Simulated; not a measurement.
Intended: HCl$_{2}$Si, charge +1, singlet, geometry from GFN2-xTB (a state made from the parent by changing its charge), CCSD/STO-3G.

The input:
Input:
```yaml
crystal:
  periodic: [false, false, false]
  atoms:
    - {symbol: Cl, position_ang: [-1.70944889, -0.32375147, 0.00340062]}
    - {symbol: Si, position_ang: [-0.00677117, 0.59276656, 0.00857423]}
    - {symbol: Cl, position_ang: [1.71640620, -0.28443079, -0.00953919]}
    - {symbol: H, position_ang: [-0.02347780, 2.04036659, -0.01568345]}
basis:
  gaussian:
    orbital: STO-3G
total_charge: 1
magnetization: {spin_polarized: false}
correlation: {method: ccsd}
```

What the program printed (banner, timings and long lists left out):

```
Error: YAML parse error: error: line 10 column 5: unknown field `orbital`, expected one of orbitals, fitting, final_grid, nuclear_model, ghost_atoms, point_charges, symmetry_tolerance_ang, pivot_positions_ang, initial_orbitals, maximum_overlap, occupation
  --> <input>:10:5
   |
 8 | basis:
 9 |   gaussian:
10 |     orbital: STO-3G
   |     ^ unknown field `orbital`, expected one of orbitals, fitting, final_grid, nuclear_model, ghost_atoms, point_charges, symmetry_tolerance_ang, pivot_positions_ang, initial_orbitals, maximum_overlap, occupation
11 | total_charge: 1
12 | magnetization: {spin_polarized: false}
   |
```

### Question
What went wrong, and how is it mended?

### Answer
A key is misspelt. The program stops before any SCF cycle: `Error: YAML parse error: error: line 10 column 5: unknown field 'orbital', expected one of orbitals, fitting, final_grid, nuclear_model, ghost_atoms, point_charges, symmetry_tolerance_ang, pivot_positions_ang, initial_orbitals, maximum_overlap, occupation`. Mend: orbitals.
```diff
   gaussian:
-    orbital: STO-3G
+    orbitals: STO-3G
 total_charge: 1
```
The mended run converges to -1195.22035 Eh.
